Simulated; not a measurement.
Reactions of C3H6ClF, SMILES `CCC(F)Cl`.

Isolated molecules relaxed with PBE0-D4/def2-TZVP; ΔE leaves out vibrations. CCSD(T)/CBS adds triple-zeta CCSD(T) − MP2 to the extrapolated MP2 energy (def2 sets, frozen cores). This one scheme is used for every species, atoms too. For atomizations the MP2-based limit and the directly extrapolated one differ by several kJ/mol either way, and by 10 to 25 for some Ge, Se and Sn compounds, so smaller differences from it don't rank the levels. DFT in def2-TZVPP. Open shells (•) are unrestricted, without spin–orbit coupling. Spin–orbit coupling would lower the free atoms: a little for C, Cl, F. Elements past krypton have def2 core potentials. Bonds to Te are less sure, by a few kJ/mol each and by 10 to 20 or more in all where they break to atoms, as the def2 sets lack core-valence functions. Each species was taken in one conformer, which may not be the lowest.

```json
{"reaction": "`CCC(F)Cl` → 3 C• + Cl• + F• + 6 H•", "r2SCAN-D4 (kJ/mol)": "4189"}
{"reaction": "`CCC(F)Cl` → `CC(C)(F)Cl`", "r2SCAN-D4 (kJ/mol)": "-23"}
{"reaction": "`CCC(F)Cl` → `CC(F)Cl` + `[CH2]` (triplet)", "r2SCAN-D4 (kJ/mol)": "413"}
{"reaction": "`CCC(F)Cl` + H₂O → `OC(F)Cl` + `CC`", "r2SCAN-D4 (kJ/mol)": "8"}
{"reaction": "`CCC(F)Cl` + H–F → `FCC(F)Cl` + CH₄", "r2SCAN-D4 (kJ/mol)": "37"}
{"reaction": "`CCC(F)Cl` + `[SiH3][TeH]` → `CC[Te][SiH3]` + `FCCl`", "r2SCAN-D4 (kJ/mol)": "26"}
{"reaction": "`CCC(F)Cl` + H₂ → `CCCF` + HCl", "r2SCAN-D4 (kJ/mol)": "-59"}
{"reaction": "`CCC(F)Cl` + `OC(F)F` → `CCOC(F)F` + `FCCl`", "r2SCAN-D4 (kJ/mol)": "63"}
{"reaction": "`CCC(F)Cl` → `CC(Cl)CF`", "r2SCAN-D4 (kJ/mol)": "9"}
{"reaction": "`CCC(F)Cl` → `FCCCCl`", "r2SCAN-D4 (kJ/mol)": "16"}
```

Task: Give the CCSD(T)/CBS values in the same order. (Best estimate.)

Result: the program gave: 4171, -22, 437, 25, 53, 19, -66, 65, 4, 10 kJ/mol.

Largest T1 diagnostic: 0.012, for `OC(F)F`.

Wall times of runs on species here (2 to 12 atoms): PBE0-D4/def2-TZVPP single point (20 runs), 0.05 to 6 s each; r2SCAN-D4/def2-TZVPP single point (20 runs), 0.2 to 9 s each; PBE0-D4/def2-TZVP relaxation (19 runs), 0.15 to 41 s each; CCSD(T)/def2-TZVPP single point (20 runs), 0.1 s to 7.5 min each; PBE0-D4/def2-TZVP vibrational analysis (19 runs), 0.15 s to 5.2 min each. They ran on 2 to 4 threads of various AMD EPYC, Arm Neoverse and Intel Xeon processors (where recorded). Some hosts were shared, so the times are rough. The program was a development build.
